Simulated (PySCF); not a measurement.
**Cu(CO)(OtBu): computed shieldings and shifts**

Cu(CO)(OtBu), C5H9CuO2, point group C1.

Cartesian coordinates in Å; atom numbers follow the order of the lines, from 1:
```xyz
17

Cu    1.005    0.991    1.978
C     1.234    1.197    3.739
O     1.341    1.301    4.862
O     0.788    0.820    0.237
C    -0.027   -0.014   -0.522
C    -1.488    0.147   -0.092
C     0.132    0.399   -1.987
C     0.411   -1.470   -0.340
H    -2.177   -0.456   -0.704
H    -1.604   -0.162    0.961
H    -1.782    1.205   -0.170
H    -0.159    1.454   -2.107
H    -0.482   -0.217   -2.663
H     1.188    0.307   -2.283
H     0.292   -1.766    0.716
H     1.475   -1.572   -0.603
H    -0.174   -2.167   -0.961
```

GIAO calculations in PySCF on the PBE0-D3(BJ)/def2-SVP structure: isolated species, non-relativistic, equivalent atoms averaged; basis pcSseg-1 (pcSseg-2 on Cu).

Q: Give the isotropic shieldings (ppm) with B3LYP, PBE, PBE0.

A: 
```tsv
atoms	environment	B3LYP	PBE	PBE0
Cu1	Cu bonded to C, O	640	503	667
O3	oxygen bonded to C	-39.6	-25.0	-39.0
O4	oxygen bonded to C, Cu	176.6	149.5	190.3
C2	carbon bonded to Cu, O	4.7	15.7	8.1
C5	carbon bonded to 3 C, O	107.6	106.2	115.1
C6/C7/C8	carbon bonded to C, 3 H	140.1	140.9	146.0
H9/H10/H11/H12/H13/H14/H15/H16/H17	hydrogen on a carbon bonded to C	30.27	30.00	30.17
HOMO–LUMO gap (eV)	–	3.88	2.36	4.31
```

Q: And the chemical shifts, against references computed in the same way?

A: 
```tsv
atoms	nucleus, reference	B3LYP	PBE	PBE0
O3	¹⁷O, H2O	373.7	359.7	373.6
O4	¹⁷O, H2O	157.4	185.2	144.3
C2	¹³C, TMS	174.6	164.4	176.3
C5	¹³C, TMS	71.6	73.8	69.3
C6/C7/C8	¹³C, TMS	39.1	39.1	38.4
H9/H10/H11/H12/H13/H14/H15/H16/H17	¹H, TMS	1.12	1.19	1.10
```

Q: Which part of the shielding of Cu1 depends on the functional?

A: Diamagnetic: B3LYP 2406, PBE 2405, PBE0 2406 ppm; paramagnetic: B3LYP -1766, PBE -1902, PBE0 -1739 ppm. The diamagnetic part, set mainly by inner electrons, hardly moves; the paramagnetic part goes with low-lying magnetically allowed excitations and carries the spread.

Q: What couplings does PBE/pcJ-1 (pcSseg-1 on Cu) (without the spin–dipole term) give?

A: ¹J(C6,H9) = 120.2, ¹J(C5,C6) = 33.3, ¹J(C2,O3) = 29.7, ¹J(O4,C5) = 25.0, ²J(H9,H10) = -11.6, ²J(C2,O4) = -10.1, ²J(C6,C7) = 5.4, ²J(O4,C6) = -3.6, ²J(C5,H9) = -2.7, ³J(C6,H12) = 4.0, ³J(O4,H9) = -3.1 Hz (averaged over equivalent pairs; isotopes ¹³C, ¹H, ¹⁷O).

Unscaled 17O shifts of doubly bonded oxygen tend to come out too high, by tens of ppm or more. Experimental scales use liquid or dissolved standards, which lie at an offset from isolated H2O (liquid H2O: subtract about 36 ppm).

Wall time of the runs with 17 atoms in the input: B3LYP/pcSseg-1 Cu:pcSseg-2 NMR shielding, 57 s; PBE0/pcSseg-1 Cu:pcSseg-2 NMR shielding, 87 s; PBE/pcSseg-1 Cu:pcSseg-2 NMR shielding, 95 s; PBE/pcJ-1 Cu:pcSseg-1 indirect spin-spin coupling, 1.8 min. They ran on one thread of Arm Neoverse V1. Each time covers all that its run computed. The hosts were shared with other jobs, which can slow a run.
